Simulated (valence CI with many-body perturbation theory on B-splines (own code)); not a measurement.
## E1 transitions of Mt26+

Computed by configuration interaction combined with many-body perturbation theory (CI+MBPT): five valence electrons over a frozen Dirac-Fock core [Xe] 4f14 5d10, radial functions for each j: 7 s, 7 p, 7 d, 7 f, 4 g, 2 h, with the one-electron correlation potential Σ1 (screened to all orders), the two-electron term Σ2, the three-electron term Σ3, Breit, model QED; selected single and double excitations, second order for the rest, scaled by the run's own slope (own B-spline code, finite nucleus).

The last digits are not significant, and no measured levels were compared; by estimate large intervals hold to a few tenths of a per cent, small ones and those within an open d or f shell to about a per cent. Among the levels kept, up to 970 cm⁻¹ of a level comes from second order outside the variational space, and about a tenth of that is noise between levels of different J, which matters for small intervals. The start configuration was taken from a lighter ion of the sequence.

Lines 151 to 200 of 584 in falling wavelength, among levels below 200500 cm⁻¹, chosen from the strongest by gf and those to the six lowest levels. Wavelengths and rates use the calculated energies. Electric multipoles are in the length gauge, E1 and E2 with the static RPA response of the core. Weak lines are less certain than strong ones. Lines between different terms over intervals too small for the method are left out, as are lines whose strength nearly cancels. Where a level lies close to another of its J and parity, the split of strength between their lines is uncertain. The highest levels of a list are the least certain.

Levels are named by their leading jj configuration (3d3/2^4 stands for four electrons in 3d with j = 3/2), which in mixed levels can hold well under half, so a name can repeat and another be missing. Letters in brackets count levels of one name in rising energy.

| λ vac (nm) | Upper | Lower | A (s⁻¹) | S (a.u.) |
| --- | --- | --- | --- | --- |
| 217.6 | (5f5/2 5f7/2^3 6s) J=13/2 [b] | (5f5/2 5f7/2^2 6s^2) J=11/2 [b] | 1.04e+04 | 7.40e-04 |
| 217.2 | (5f5/2^2 5f7/2^2 6s) J=11/2 [j] | (5f5/2 5f7/2^2 6s^2) J=11/2 [b] | 5.63e+03 | 3.42e-04 |
| 215.5 | (5f5/2^3 5f7/2^2) J=9/2 [a] | (5f5/2^3 5f7/2 6s) J=7/2 [d] | 4.65e+03 | 2.30e-04 |
| 214.5 | (5f5/2^2 5f7/2^2 6s) J=9/2 [g] | (5f5/2 5f7/2^2 6s^2) J=7/2 [a] | 1.03e+04 | 5.00e-04 |
| 213.1 | (5f5/2^2 5f7/2^2 6s) J=13/2 [g] | (5f5/2 5f7/2^2 6s^2) J=11/2 [b] | 1.19e+04 | 7.95e-04 |
| 212.8 | (5f7/2^3 6s^2) J=15/2 | (5f5/2^2 5f7/2^2 6s) J=17/2 [a] | 2.58e+03 | 1.97e-04 |
| 212.4 | (5f5/2^2 5f7/2 6s^2) J=3/2 [b] | (5f5/2^4 6s) J=5/2 | 2.62e+04 | 4.96e-04 |
| 211.7 | (5f5/2^3 5f7/2^2) J=9/2 [b] | (5f5/2^2 5f7/2^2 6s) J=11/2 [c] | 7.10e+03 | 3.32e-04 |
| 211.1 | (5f5/2 5f7/2^2 6s^2) J=7/2 [b] | (5f5/2^3 5f7/2 6s) J=7/2 [d] | 3.83e+03 | 1.42e-04 |
| 211.1 | (5f5/2^3 5f7/2^2) J=7/2 [c] | (5f5/2^3 5f7/2 6s) J=9/2 [f] | 4.78e+03 | 1.77e-04 |
| 210.9 | (5f5/2^4 5f7/2) J=9/2 [b] | (5f5/2^3 5f7/2 6s) J=11/2 [c] | 1.99e+04 | 9.20e-04 |
| 210.3 | (5f5/2 5f7/2^2 6s^2) J=1/2 | (5f5/2^3 5f7/2 6s) J=3/2 [b] | 2.12e+04 | 1.95e-04 |
| 210.3 | (5f5/2 5f7/2^3 6s) J=3/2 | (5f5/2 5f7/2^2 6s^2) J=5/2 [b] | 2.22e+04 | 4.07e-04 |
| 209.9 | (5f5/2^3 5f7/2^2) J=3/2 [b] | (5f5/2^2 5f7/2^2 6s) J=5/2 [b] | 2.04e+04 | 3.72e-04 |
| 208.1 | (5f5/2^4 5f7/2) J=15/2 | (5f5/2^3 5f7/2 6s) J=15/2 [a] | 3.21e+03 | 2.29e-04 |
| 208.0 | (5f5/2^2 5f7/2 6s^2) J=9/2 [a] | (5f5/2^4 6s) J=7/2 | 4.42e+02 | 1.97e-05 |
| 207.4 | (5f5/2^4 5f7/2) J=11/2 [a] | (5f5/2^3 5f7/2 6s) J=11/2 [b] | 1.23e+04 | 6.48e-04 |
| 207.0 | (5f5/2 5f7/2^2 6s^2) J=9/2 [c] | (5f5/2^3 5f7/2 6s) J=9/2 [e] | 6.10e+03 | 2.67e-04 |
| 207.0 | (5f5/2^3 5f7/2^2) J=9/2 [d] | (5f5/2^2 5f7/2^2 6s) J=9/2 [c] | 5.72e+03 | 2.50e-04 |
| 206.5 | (5f5/2^4 5f7/2) J=1/2 | (5f5/2^3 5f7/2 6s) J=3/2 [a] | 1.68e+04 | 1.46e-04 |
| 205.8 | (5f5/2^3 5f7/2^2) J=9/2 [d] | (5f5/2^2 5f7/2^2 6s) J=11/2 [d] | 1.48e+04 | 6.35e-04 |
| 204.6 | (5f5/2^3 5f7/2^2) J=13/2 [a] | (5f5/2^2 5f7/2^2 6s) J=15/2 [a] | 2.86e+03 | 1.69e-04 |
| 204.2 | (5f5/2^2 5f7/2^2 6s) J=11/2 [k] | (5f5/2 5f7/2^2 6s^2) J=13/2 [b] | 4.28e+03 | 2.16e-04 |
| 202.4 | (5f5/2^2 5f7/2^2 6s) J=9/2 [g] | (5f5/2 5f7/2^2 6s^2) J=9/2 [a] | 3.89e+03 | 1.59e-04 |
| 202.2 | (5f5/2^3 5f7/2 6s) J=3/2 [a] | (5f5/2^3 6s^2) J=3/2 | 3.20e+03 | 5.23e-05 |
| 202.0 | (5f7/2^3 6s^2) J=9/2 | (5f5/2^3 5f7/2 6s) J=11/2 [d] | 3.59e+03 | 1.46e-04 |
| 201.5 | (5f5/2 5f7/2^3 6s) J=15/2 [a] | (5f5/2 5f7/2^2 6s^2) J=15/2 | 5.11e+03 | 3.30e-04 |
| 201.0 | (5f5/2 5f7/2^2 6s^2) J=3/2 [b] | (5f5/2^3 5f7/2 6s) J=5/2 [d] | 1.14e+04 | 1.82e-04 |
| 200.8 | (5f5/2^3 5f7/2^2) J=15/2 [b] | (5f5/2^2 5f7/2^2 6s) J=13/2 [b] | 4.00e+03 | 2.55e-04 |
| 200.3 | (5f5/2^2 5f7/2^2 6s) J=5/2 [k] | (5f5/2 5f7/2^2 6s^2) J=3/2 [b] | 1.97e+04 | 4.69e-04 |
| 199.8 | (5f5/2^4 5f7/2) J=5/2 [b] | (5f5/2^3 5f7/2 6s) J=3/2 [c] | 3.97e+04 | 9.39e-04 |
| 199.3 | (5f5/2^3 5f7/2^2) J=15/2 [c] | (5f5/2^2 5f7/2^2 6s) J=15/2 [c] | 9.40e+03 | 5.88e-04 |
| 199.0 | (5f5/2^2 5f7/2^2 6s) J=9/2 [k] | (5f5/2^4 5f7/2) J=9/2 [b] | 7.78e+03 | 3.03e-04 |
| 198.5 | (5f5/2 5f7/2^2 6s^2) J=11/2 [a] | (5f5/2^3 5f7/2 6s) J=13/2 [a] | 5.83e+03 | 2.70e-04 |
| 197.9 | (5f5/2^4 5f7/2) J=11/2 [b] | (5f5/2^3 5f7/2 6s) J=9/2 [d] | 1.69e+04 | 7.76e-04 |
| 197.7 | (5f5/2 5f7/2^3 6s) J=9/2 | (5f5/2 5f7/2^2 6s^2) J=11/2 [b] | 9.71e+03 | 3.70e-04 |
| 197.5 | (5f5/2^3 5f7/2^2) J=17/2 [b] | (5f5/2^2 5f7/2^2 6s) J=15/2 [b] | 7.18e+03 | 4.91e-04 |
| 197.3 | (5f5/2^3 5f7/2^2) J=11/2 [c] | (5f5/2^3 5f7/2 6s) J=9/2 [f] | 6.62e+03 | 3.01e-04 |
| 196.9 | (5f7/2^3 6s^2) J=5/2 | (5f5/2^2 5f7/2^2 6s) J=5/2 [d] | 7.22e+03 | 1.63e-04 |
| 196.8 | (5f5/2^2 5f7/2^2 6s) J=7/2 [a] | (5f5/2^2 5f7/2 6s^2) J=7/2 [b] | 1.26e+04 | 3.78e-04 |
| 195.8 | (5f5/2^2 5f7/2^2 6s) J=9/2 [h] | (5f5/2 5f7/2^2 6s^2) J=7/2 [a] | 6.55e+03 | 2.43e-04 |
| 195.4 | (5f5/2^2 5f7/2^2 6s) J=3/2 [g] | (5f5/2 5f7/2^2 6s^2) J=1/2 | 1.03e+04 | 1.52e-04 |
| 195.4 | (5f5/2^3 5f7/2 6s) J=9/2 [f] | (5f5/2^2 5f7/2 6s^2) J=11/2 [b] | 1.46e+04 | 5.36e-04 |
| 195.3 | (5f5/2^2 5f7/2^2 6s) J=7/2 [j] | (5f5/2 5f7/2^2 6s^2) J=5/2 [a] | 1.30e+04 | 3.83e-04 |
| 195.0 | (5f5/2^4 5f7/2) J=13/2 | (5f5/2^3 5f7/2 6s) J=11/2 [b] | 4.48e+03 | 2.30e-04 |
| 194.8 | (5f5/2^2 5f7/2 6s^2) J=1/2 | (5f5/2^4 6s) J=3/2 | 1.35e+04 | 9.82e-05 |
| 194.7 | (5f5/2 5f7/2^2 6s^2) J=13/2 [b] | (5f5/2^3 5f7/2 6s) J=15/2 [b] | 3.08e+03 | 1.57e-04 |
| 194.6 | (5f5/2^4 5f7/2) J=11/2 [b] | (5f5/2^3 5f7/2 6s) J=9/2 [c] | 9.88e+03 | 4.31e-04 |
| 194.4 | (5f5/2^2 5f7/2 6s^2) J=3/2 [b] | (5f5/2^4 6s) J=3/2 | 1.76e+03 | 2.55e-05 |
| 193.3 | (5f5/2^3 5f7/2^2) J=11/2 [a] | (5f5/2^2 5f7/2^2 6s) J=13/2 [a] | 6.17e+03 | 2.64e-04 |

The run behind this took 25 min (wall time) on one thread of Intel Xeon at 2.3 GHz. The host was shared, so the time is rough.
